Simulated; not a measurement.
Input (RI-MP2/aug-cc-pVQZ):
A basis named .json is the Basis Set Exchange file of that set.

Input:
```yaml
crystal:
  periodic: [false, false, false]
  atoms:
    - {symbol: F, position_ang: [0.09702274, -0.21372001, -0.65924507]}
    - {symbol: F, position_ang: [1.90222738, -0.51284677, 0.82747112]}
    - {symbol: H, position_ang: [1.11828981, -0.37846213, 0.19861246]}
    - {symbol: F, position_ang: [-2.00182361, 0.73223562, -0.15073984]}
    - {symbol: H, position_ang: [-1.09512840, 0.32744259, -0.35598838]}
basis:
  gaussian:
    orbitals: aug-cc-pVQZ
    fitting: {mean_field: def2-universal-jkfit, correlation: aug-cc-pVQZ-RIFIT.json}
total_charge: -1
magnetization: {spin_polarized: false}
correlation: {method: mp2, electrons: outside_noble_gas}
```

End of the output:

```
integrals: 0.31 GiB planned
267 factors; integrals over basis functions are off by at most 2.7e0 eV
mean field: 0.78 GiB planned
mean field evaluation 1: about -8154.7852 eV, gradient 1.6e1 eV
mean field evaluation 2: about -8155.2553 eV, gradient 5.4e0 eV
mean field evaluation 4: about -8155.2960 eV, gradient 4.5e-1 eV
mean field evaluation 8: about -8155.2967 eV, gradient 1.2e-6 eV
mean field -8155.29669892 eV, -299.7016258267 hartree, gradient 1.2e-6 eV, S^2 0.000000; 0 other end points of the search recorded, 0 dependent functions left out
3 core orbitals not correlated
664 factors; their error is unknown
reference -8155.29669892 eV, -299.7016258267 hartree; 12, 12 occupied and 317, 317 virtual orbitals, 664 factors
second order -25.26935050 eV of doubles, -0.00000000 eV of singles
Total energy: -8180.56604942 eV, -300.6302573294 hartree
```

It need not be the lowest isomer of its formula.
